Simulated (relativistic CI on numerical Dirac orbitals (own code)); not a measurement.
Electric-dipole lines of Fm LI

Calculated at this level of theory: Dirac-Coulomb-Breit CI, orbitals from a KLI potential per configuration, model QED, unscaled Slater integrals (own radial code, finite nucleus).

CI space (outside the closed core [Ar] 3d10): 4s2 4p6 4d10 4f4, 4s2 4p6 4d10 4f3 5s, 4s2 4p5 4d10 4f5, 4s2 4p6 4d10 4f2 5s2, 4s 4p6 4d10 4f5, 4s2 4p6 4d10 4f2 5s 5p, 4s2 4p6 4d10 4f3 5d, 4s2 4p6 4d9 4f3 5s2, 4s2 4p6 4d10 4f2 5p2, 4s2 4p6 4d10 4f3 6s. Levels of other configurations are missing.

```
λ vac (Å)                      Lower                            Upper   A (s⁻¹)  E lower (eV)  E upper (eV)
   20.480  4s2 4p6 4d10 4f4 3F_2 [2]  4s2 4p6 4d10 4f3 5s 3F°_2 [186]  1.77e+05         6.709       612.102
   20.936  4s2 4p6 4d10 4f4 3F_2 [2]  4s2 4p6 4d10 4f3 5s 3F°_2 [182]  3.96e+05         6.709       598.903
   20.945  4s2 4p6 4d10 4f4 5I_4 [5]  4s2 4p6 4d10 4f3 5s 3F°_4 [188]  1.00e+05        22.775       614.729
   20.993  4s2 4p6 4d10 4f4 5I_4 [1]  4s2 4p6 4d10 4f3 5s 3G°_3 [175]  5.02e+05         0.000       590.588
   21.013  4s2 4p6 4d10 4f4 5I_4 [1]  4s2 4p6 4d10 4f3 5s 3F°_4 [174]  1.90e+05         0.000       590.034
   21.036  4s2 4p6 4d10 4f4 5I_4 [5]  4s2 4p6 4d10 4f3 5s 3F°_3 [187]  9.04e+04        22.775       612.165
   21.100  4s2 4p6 4d10 4f4 5I_4 [1]  4s2 4p6 4d10 4f3 5s 1G°_4 [173]  8.29e+04         0.000       587.601
   21.160  4s2 4p6 4d10 4f4 5I_4 [1]  4s2 4p6 4d10 4f3 5s 3G°_3 [171]  2.74e+05         0.000       585.930
   21.199  4s2 4p6 4d10 4f4 5I_4 [1]  4s2 4p6 4d10 4f3 5s 3F°_4 [170]  1.13e+05         0.000       584.849
   21.532  4s2 4p6 4d10 4f4 5I_4 [5]  4s2 4p6 4d10 4f3 5s 3D°_3 [180]  3.95e+05        22.775       598.593
   21.554  4s2 4p6 4d10 4f4 3F_2 [2]  4s2 4p6 4d10 4f3 5s 3F°_3 [168]  4.17e+05         6.709       581.939
   21.588  4s2 4p6 4d10 4f4 5I_4 [5]  4s2 4p6 4d10 4f3 5s 1G°_4 [179]  7.48e+04        22.775       597.100
   21.605  4s2 4p6 4d10 4f4 3F_2 [2]  4s2 4p6 4d10 4f3 5s 3D°_1 [167]  3.84e+05         6.709       580.586
   21.635  4s2 4p6 4d10 4f4 5I_4 [1]  4s2 4p6 4d10 4f3 5s 3D°_3 [152]  6.59e+05         0.000       573.074
   21.675  4s2 4p6 4d10 4f4 5I_4 [1]  4s2 4p6 4d10 4f3 5s 3G°_4 [150]  8.06e+04         0.000       572.010
   21.710  4s2 4p6 4d10 4f4 5I_4 [1]  4s2 4p6 4d10 4f3 5s 3G°_3 [147]  5.39e+05         0.000       571.097
   21.710  4s2 4p6 4d10 4f4 3F_2 [2]  4s2 4p6 4d10 4f3 5s 3P°_1 [160]  1.85e+05         6.709       577.799
   21.734  4s2 4p6 4d10 4f4 5I_4 [1]  4s2 4p6 4d10 4f3 5s 3F°_4 [145]  1.61e+05         0.000       570.452
   21.766  4s2 4p6 4d10 4f4 5I_4 [1]  4s2 4p6 4d10 4f3 5s 5F°_4 [143]  2.29e+05         0.000       569.610
   21.798  4s2 4p6 4d10 4f4 5I_5 [3]  4s2 4p6 4d10 4f3 5s 1G°_4 [173]  7.54e+05        18.814       587.601
   21.816  4s2 4p6 4d10 4f4 3F_2 [2]  4s2 4p6 4d10 4f3 5s 3D°_3 [154]  9.59e+04         6.709       575.035
   21.831  4s2 4p6 4d10 4f4 5I_5 [3]  4s2 4p6 4d10 4f3 5s 3G°_5 [172]  1.96e+05        18.814       586.731
   21.857  4s2 4p6 4d10 4f4 5I_4 [5]  4s2 4p6 4d10 4f3 5s 3F°_4 [174]  3.06e+05        22.775       590.034
   21.883  4s2 4p6 4d10 4f4 3F_2 [2]  4s2 4p6 4d10 4f3 5s 3S°_1 [153]  7.34e+05         6.709       573.277
   21.904  4s2 4p6 4d10 4f4 5I_5 [3]  4s2 4p6 4d10 4f3 5s 3F°_4 [170]  2.66e+05        18.814       584.849
   21.926  4s2 4p6 4d10 4f4 3F_2 [2]  4s2 4p6 4d10 4f3 5s 5S°_2 [151]  3.57e+05         6.709       572.168
   21.951  4s2 4p6 4d10 4f4 5I_4 [5]  4s2 4p6 4d10 4f3 5s 1G°_4 [173]  2.09e+06        22.775       587.601
   21.985  4s2 4p6 4d10 4f4 5I_4 [5]  4s2 4p6 4d10 4f3 5s 3G°_5 [172]  4.28e+05        22.775       586.731
   22.016  4s2 4p6 4d10 4f4 5I_4 [5]  4s2 4p6 4d10 4f3 5s 3G°_3 [171]  3.42e+05        22.775       585.930
   22.141  4s2 4p6 4d10 4f4 5I_5 [3]  4s2 4p6 4d10 4f3 5s 1I°_6 [164]  9.32e+04        18.814       578.780
   22.147  4s2 4p6 4d10 4f4 3P_0 [4]  4s2 4p6 4d10 4f3 5s 3D°_1 [167]  2.83e+05        20.753       580.586
   22.164  4s2 4p6 4d10 4f4 5I_5 [3]  4s2 4p6 4d10 4f3 5s 3I°_5 [162]  4.98e+05        18.814       578.207
   22.171  4s2 4p6 4d10 4f4 5I_4 [1]  4s2 4p6 4d10 4f3 5s 3H°_4 [139]  1.32e+06         0.000       559.230
   22.173  4s2 4p6 4d10 4f4 5I_4 [5]  4s2 4p6 4d10 4f3 5s 3F°_3 [168]  3.67e+05        22.775       581.939
   22.224  4s2 4p6 4d10 4f4 5F_1 [6]  4s2 4p6 4d10 4f3 5s 3F°_2 [169]  2.68e+06        24.266       582.154
   22.237  4s2 4p6 4d10 4f4 5I_5 [3]  4s2 4p6 4d10 4f3 5s 3H°_4 [157]  5.14e+05        18.814       576.379
   22.257  4s2 4p6 4d10 4f4 3P_0 [4]  4s2 4p6 4d10 4f3 5s 3P°_1 [160]  1.23e+06        20.753       577.799
   22.276  4s2 4p6 4d10 4f4 5I_5 [3]  4s2 4p6 4d10 4f3 5s 5G°_5 [155]  8.32e+05        18.814       575.386
   22.286  4s2 4p6 4d10 4f4 5F_1 [6]  4s2 4p6 4d10 4f3 5s 3D°_1 [167]  4.78e+06        24.266       580.586
   22.322  4s2 4p6 4d10 4f4 5I_4 [5]  4s2 4p6 4d10 4f3 5s 3I°_5 [162]  3.14e+05        22.775       578.207
   22.412  4s2 4p6 4d10 4f4 5I_5 [3]  4s2 4p6 4d10 4f3 5s 3G°_4 [150]  1.73e+06        18.814       572.010
   22.447  4s2 4p6 4d10 4f4 5I_4 [1]  4s2 4p6 4d10 4f3 5s 5G°_4 [128]  4.30e+05         0.000       552.346
   22.510  4s2 4p6 4d10 4f4 5I_5 [3]  4s2 4p6 4d10 4f3 5s 5F°_4 [143]  1.57e+05        18.814       569.610
   22.698  4s2 4p6 4d10 4f4 3F_2 [2]  4s2 4p6 4d10 4f3 5s 5G°_3 [129]  1.02e+05         6.709       552.943
```

Terms are leading LS components. Brackets give the number of a level in order of energy, since labels repeat. The list gives strong lines, with weight on those to low levels, without lines whose two gauges differ by over a factor of 2.5, among the lowest 200 of 2929 levels, so that lines to higher ones, which can be the strongest, are missing. Levels whose partners in the same complex of configurations lie outside the list can be far off, and so can their lines. Rates are taken at the computed energies, electric ones in the length gauge.

At this charge energies of transitions that change n are usually good to better than 1 %, and those within a shell (Δn = 0) to a few per cent.

LS names give the leading component of a level, which can be under half, so a name can repeat, a term be missing and a line seem to break the LS rules.

The run behind this took 1.5 s of wall time on one thread (processor not recorded).
